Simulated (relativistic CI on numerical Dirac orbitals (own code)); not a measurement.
What each ingredient does to the levels of U89+

Base calculation: Dirac-Coulomb-Breit CI, KLI orbitals optimised for each configuration, QED by a radiative potential, unscaled Slater integrals.

Configurations in the expansion (outside the closed core 1s2): 2s, 2p, 3s, 3p, 3d, 4s, 4p, 4d, 4f, 5s, 5p, 5d, 5f, 5g, 6s, 6p, 6d. Levels of other configurations are missing.

Variants: (1) QED terms removed. Shifts of the energy above 2s ²S1/2, in eV, for the lowest level and the first level of each name with at least 55 % of one term (blank where a level changes its place among those of its configuration and J or its character, or is not in the variant):

| Level | Base | Δ(1) |
| --- | --- | --- |
| 2s ²S1/2 | 0.0 | 0.0 |
| 2p ²P°1/2 | 284.2 | +39.5 |
| 2p ²P°3/2 | 4466.3 | +39.0 |
| 3s ²S1/2 | 18786.6 | +34.9 |
| 3p ²P°1/2 | 18860.1 | +46.7 |
| 3p ²P°3/2 | 20110.5 | +46.3 |
| 3d ²D3/2 | 20121.4 | +49.1 |
| 3d ²D5/2 | 20439.2 | +48.5 |
| 4s ²S1/2 | 25144.9 | +43.3 |
| 4p ²P°1/2 | 25173.9 | +48.2 |
| 4p ²P°3/2 | 25695.4 | +48.0 |
| 4d ²D3/2 | 25700.2 | +49.1 |
| 4f ²F°5/2 | 25835.3 | +49.2 |
| 4d ²D5/2 | 25835.4 | +48.9 |
| 4f ²F°7/2 | 25899.6 | +49.1 |
| 5s ²S1/2 | 28004.8 | +46.2 |
| 5p ²P°1/2 | 28019.0 | +48.7 |
| 5p ²P°3/2 | 28282.8 | +48.6 |
| 5d ²D3/2 | 28285.3 | +49.1 |
| 5f ²F°5/2 | 28354.6 | +49.2 |
| 5d ²D5/2 | 28354.6 | +49.0 |
| 5g ²G7/2 | 28387.6 | +49.2 |

At this charge energies of transitions that change n are usually good to better than 1 %, and those within a shell (Δn = 0) to a few per cent.

Ionisation energy from one configuration of each of the two ions, the ground ones as tabulated or assumed: base 32834.3 eV; QED terms removed 32883.6 eV. The NIST ASD value (theoretical) is 32836.5 ± 0.6 eV.

Of two timed runs behind this, the shorter took 0.26 s of wall time and the longer 1.2 s, on one thread (processor not recorded).
